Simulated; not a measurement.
Species: Ru38+. Configuration: 1s1.75 2s2 2p2.25 (fractional occupations, a model configuration).

Calculated with a radial shooting solver on a logarithmic mesh with Libxc functionals: scalar-relativistic Kohn-Sham, exchange-only r2SCAN, spin-polarised, spherical densities, finite nucleus; open shells are filled with parallel spins first (spin-orbit coupling, left out, can overturn this in heavy ions); meta-GGA in the generalised Kohn-Sham scheme; Fermi nuclear charge, rms radius 4.4809 fm.

Energy parts (hartree):
total: -2655.55284
kinetic: 2778.54519
electron-nucleus: -5568.35206
Hartree: 180.22679
exchange: -45.97276

Orbitals (lengths in bohr, moments of r in powers of bohr; <r^-3> diverges for s and p1/2; r(max) is where P^2 peaks; r(90%) holds 90 % of the orbital's charge):
| orbital | occ. | eigenvalue (hartree) | r(90%) | <r^2> | <r^-3> | r(max) |
|---|---|---|---|---|---|---|
| 1s up | 1 | -923.6492 | 0.0596 | 0.001493 | - | 0.02166 |
| 1s down | 0.75 | -920.6955 | 0.0595 | 0.001490 | - | 0.02166 |
| 2s up | 1 | -211.8817 | 0.211 | 0.02223 | - | 0.1187 |
| 2s down | 1 | -209.7827 | 0.212 | 0.02247 | - | 0.1191 |
| 2p up | 2.25 | -202.8324 | 0.191 | 0.01696 | 3450 | 0.09374 |
| 2p down | 0 | -200.1030 | 0.192 | 0.01722 | 3399 | 0.09446 |

The highest occupied level is 2p up at -5519.4 eV. Spin moment in Bohr magnetons: 2.5.

The calculation behind this needed 0.05 s of wall time on one thread (processor not recorded).
